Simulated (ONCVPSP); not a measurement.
rubidium ONCV: all-electron and pseudo phase curves

- Element: rubidium (Rb)
- Generator: ONCVPSP 4.0.1
- Type: optimised norm-conserving Vanderbilt (ONCV)
- Functional: LDA (Perdew-Zunger)
- Relativity: scalar-relativistic
- Frozen core: [Ar] 3d10
- Valence charge: 9
- Reference configuration: 4s2 4p6 5p1
- Partial waves: 4s: rc 2.00 bohr, ncon 3, nbas 8, qcut 8 1/bohr, 1 projector; 4p+5p: rc 2.90 bohr, ncon 5, nbas 9, qcut 4.9 1/bohr, 2 projectors; d scattering state at 0.03 Ha: rc 2.60 bohr, ncon 4, nbas 8, qcut 4.2 1/bohr, 2 projectors, debl 0.5 Ha
- Local potential: polynomial inside 1.65 bohr (lpopt 5, dvloc0 1 Ha)
- Core correction: Teter function, fcfact 4.25, rcfact 1.15

The phase is arctan(r·R′/R) of the radial function R(r), unwrapped; energies in Ha, scanned from -3 to 5 Ha. A pole is an energy at which the radial function vanishes at the test radius. The pseudo phase is shifted by a multiple of π to meet the all-electron one at the reference energy, and phase errors are pseudo minus all-electron; the curves can meet again beyond the range given. Levels narrower than the energy grid can be missing from the lists of poles.

Problem. For each channel, where are the poles, and over which energies does the pseudopotential scatter like the atom?

Solution.

```tsv
channel	radius (bohr)	reference energy (Ha)	poles, all-electron	poles, pseudo	unbroken range about the reference energy with phases within 0.05 rad	phase error 1 Ha above the reference energy (rad)
s	2.03	-1.23	-0.69	-0.69	the whole range	-0.000
p	2.95	-0.05	-0.53, 1.98	-0.53, 1.96	below 3.0	-0.001
d	2.63	0.03	0.71, 3.91	0.71, 4.19	below 1.8	+0.000
```

Phases in the s channel:

| E (Ha) | all-electron | pseudo |
| --- | --- | --- |
| -2.98 | 1.204 | 1.204 |
| -2.54 | 1.097 | 1.097 |
| -2.10 | 0.826 | 0.826 |
| -1.66 | -0.259 | -0.259 |
| -1.22 | -1.272 | -1.272 |
| -0.78 | -1.538 | -1.538 |
| -0.34 | -1.668 | -1.668 |
| 0.10 | -1.773 | -1.773 |
| 0.54 | -1.899 | -1.900 |
| 0.98 | -2.115 | -2.120 |
| 1.42 | -2.639 | -2.660 |
| 1.86 | -3.637 | -3.671 |
| 2.30 | -4.186 | -4.205 |
| 2.74 | -4.401 | -4.413 |
| 3.18 | -4.509 | -4.519 |
| 3.62 | -4.575 | -4.584 |
| 4.06 | -4.621 | -4.631 |
| 4.50 | -4.656 | -4.667 |
| 4.94 | -4.685 | -4.699 |

Timing: the ONCVPSP run behind this took 3.8 s of wall time on one thread (processor not recorded).
